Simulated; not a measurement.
Program: an electronic-structure code.

input.yaml

```yaml
crystal:
  periodic: [false, false, false]
  atoms:
    - { symbol: B, position_ang: [-0.050124, 0.456553, 0.204885] }
    - { symbol: C, position_ang: [0.000576, 0.523433, 1.778872] }
    - { symbol: H, position_ang: [-0.967597, 0.347465, 2.240264] }
    - { symbol: H, position_ang: [0.693248, -0.224192, 2.156526] }
    - { symbol: H, position_ang: [0.365306, 1.4898, 2.115643] }
    - { symbol: Cl, position_ang: [1.429692, 0.835244, -0.741015] }
    - { symbol: "N", position_ang: [-1.189016, 0.097954, -0.519045] }
    - { symbol: H, position_ang: [-2.0761, -0.018726, -0.08044] }
    - { symbol: H, position_ang: [-1.228897, 0.125056, -1.514615] }
    - { symbol: O, position_ang: [-0.088898, -2.992326, 0.426972] }
    - { symbol: H, position_ang: [-0.476069, -2.317813, -0.115821] }
    - { symbol: H, position_ang: [-0.737123, -3.188848, 1.089473] }
basis:
  gaussian: { orbitals: "6-31G*" }
hamiltonian:
  xc: hf
neb:
  order_check: false
  images: 9
  f_tol: 0.05
  max_iterations: 8
  final_atoms:
    - { symbol: B, position_ang: [-0.050124, 0.456553, 0.204885] }
    - { symbol: C, position_ang: [0.000576, 0.523433, 1.778872] }
    - { symbol: H, position_ang: [-0.967597, 0.347465, 2.240264] }
    - { symbol: H, position_ang: [0.693248, -0.224192, 2.156526] }
    - { symbol: H, position_ang: [0.365306, 1.4898, 2.115643] }
    - { symbol: Cl, position_ang: [1.429692, 0.835244, -0.741015] }
    - { symbol: "N", position_ang: [-1.189016, 0.097954, -0.519045] }
    - { symbol: H, position_ang: [-2.0761, -0.018726, -0.08044] }
    - { symbol: H, position_ang: [-1.228897, 0.125056, -1.514615] }
    - { symbol: O, position_ang: [-0.088898, -2.992326, 0.426972] }
    - { symbol: H, position_ang: [-0.476069, -2.317813, -0.115821] }
    - { symbol: H, position_ang: [-0.737123, -3.188848, 1.089473] }
  initial_path: idpp
```

Run as:

```bash
$ dft run input.yaml --threads 1 --pin off --max-ram 2048MiB --backend cpu --events-out ev --progress --plain --runs-dir out
```

Question: What does the program answer?

Answer: The input was rejected before any iteration.

```
Error: invalid value for `neb.final_atoms`: is identical to crystal.atoms — the two endpoints must differ for a path to exist
```

The run behind this (12 atoms in its input) lasted 0.03 s of wall time on one thread of Arm Neoverse V1. The host was shared, so the time is rough. The program was a development build.
